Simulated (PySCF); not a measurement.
**The 31-electron isoelectronic series, spin-free X2C**

Calculated with PySCF 2.14 from differences of total energies of unrestricted determinants, without spin-orbit coupling. Each ion has its own even-tempered basis scaled to its charge (17s14p7d4f4g for the first); frozen: [Ne]. Ionisation energies in eV.

```tsv
ion	configuration	UHF	LDA	PBE	PBE0	r2SCAN	MP2 (outer shells)	NIST (with spin-orbit, Breit and QED)
Es⁶⁸⁺	[Ar] 3d10 4s2 4p1 (2P)	5008.7	5012.2	5011.7	5011.2	5010.9	5009.8	5350 ± 50 (t)
Fm⁶⁹⁺	[Ar] 3d10 4s2 4p1 (2P)	5151.1	5154.6	5154.1	5153.7	5153.3	5152.2	5510 ± 50 (t)
Md⁷⁰⁺	[Ar] 3d10 4s2 4p1 (2P)	5297.0	5300.6	5300.1	5299.6	5299.3	5298.2	5680 ± 60 (t)
No⁷¹⁺	[Ar] 3d10 4s2 4p1 (2P)	5443.3	5446.9	5446.5	5446.0	5445.6	5444.5	5850 ± 60 (t)
Lr⁷²⁺	[Ar] 3d10 4s2 4p1 (2P)	5594.5	5598.1	5597.6	5597.1	5596.8	5595.7	6030 ± 70 (t)
Rf⁷³⁺	[Ar] 3d10 4s2 4p1 (2P)	5745.4	5749.0	5748.6	5748.1	5747.7	5746.6	6200 ± 90 (t)
Db⁷⁴⁺	[Ar] 3d10 4s2 4p1 (2P)	5901.3	5904.9	5904.5	5904.0	5903.6	5902.4	6380 ± 90 (t)
Sg⁷⁵⁺	[Ar] 3d10 4s2 4p1 (2P)	6056.9	6060.5	6060.1	6059.6	6059.2	6058.1	6570 ± 100 (t)
Bh⁷⁶⁺	[Ar] 3d10 4s2 4p1 (2P)	6217.0	6220.5	6220.2	6219.7	6219.2	6218.1	6760 ± 110 (t)
Hs⁷⁷⁺	[Ar] 3d10 4s2 4p1 (2P)	6377.9	6381.5	6381.1	6380.6	6380.2	6379.1	6950 ± 120 (t)
```

Each ion has its own basis, which adds noise of up to about 0.1 % along the series.

NIST values marked (s) are semi-empirical, (t) theoretical. Open shells are high-spin determinants of the terms that Hund's rules give.

Spin-orbit coupling of the open shells is absent from the calculated values and included in NIST's; it grows fast with Z.
